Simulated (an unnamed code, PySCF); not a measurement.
Reaction (SMILES): CCCCCSC -> [CH2]CCC + [CH2]SC (the C-C bond at the site shown breaks; other sites are not compared here)
Structures are relaxed separately at B3LYP-D3(BJ)/def2-TZVP in the unnamed code, one conformer each, not searched for the lowest. Frequencies are from the unnamed code or PySCF.

Property: bond dissociation energy (enthalpy at 298 K, with B3LYP-D3(BJ) rigid-rotor harmonic-oscillator terms), in kcal/mol. Valence correlation only, unless marked. Open shells are spin-unrestricted. No spin-orbit coupling. No relativistic terms. 

```tsv
level	program	bond dissociation energy (kcal/mol)
RI-HF/cc-pV(T+d)Z	unnamed code	52.9
revPBE-D4/def2-TZVPD	unnamed code + dftd4	76.2
r2SCANh-D4/def2-TZVPD	unnamed code + dftd4	72.5
r2SCANh/def2-TZVPD	unnamed code	71.5
r2SCAN0-D4/def2-TZVPD	unnamed code + dftd4	72.9
LC-wPBE-D4/def2-TZVPD	unnamed code + dftd4	79.4
B2GP-PLYP-D4/def2-TZVPD	unnamed code + dftd4	79.5
B2PLYP-D4/def2-TZVPD	unnamed code + dftd4	78.3
RPA@PBE/cc-pV(T+d)Z	unnamed code	79.9
RI-MP2/cc-pV(T+d)Z	unnamed code	87.2
SCS-MP2/6-31G	unnamed code	83.5
SCS-MP2/aug-cc-pV(D+d)Z	unnamed code	86.2
SCS-MP2/cc-pV(D+d)Z	unnamed code	84.8
CCSD/6-31G	unnamed code	79.8
```
